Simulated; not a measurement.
The cluster SiC₄. Charge 0, multiplicity 1. Geometry r2SCAN-D4/def2-SVP; atoms count from 1.

```tsv
atom	x (Å)	y (Å)	z (Å)
Si1	0.5052	0.5437	-1.3353
C2	0.8529	-1.0730	-0.4889
C3	0.2382	-0.4680	0.4802
C4	-0.5465	0.4146	1.2752
C5	-1.0498	0.5827	0.0688
```

The restricted singlet is unstable towards broken spin symmetry in Hartree–Fock (as tested in another run); at PBE0-D4/def2-TZVP this wasn't settled. Another isomer (singlet) lies 1.31 eV lower at PBE0-D4/def2-TZVP; other spin states weren't run for this one.

(1) Estimate the Mulliken populations from the PBE0/def2-TZVP orbitals of the program.

(2) And the Mayer bond orders between bonded heavy atoms (over 0.3)?

Answers

(1) 
```json
{"atom": "Si1", "charge (e)": "0.34"}
{"atom": "C2", "charge (e)": "-0.24"}
{"atom": "C3", "charge (e)": "0.07"}
{"atom": "C4", "charge (e)": "-0.07"}
{"atom": "C5", "charge (e)": "-0.10"}
```
Mulliken values and Mayer orders depend strongly on the basis.

(2) Si1–C2 1.06 (1.86 Å); Si1–C3 0.49 (2.10 Å); Si1–C5 0.68 (2.10 Å); C2–C3 1.69 (1.30 Å); C3–C4 1.02 (1.42 Å); C3–C5 0.50 (1.71 Å); C4–C5 1.74 (1.32 Å).
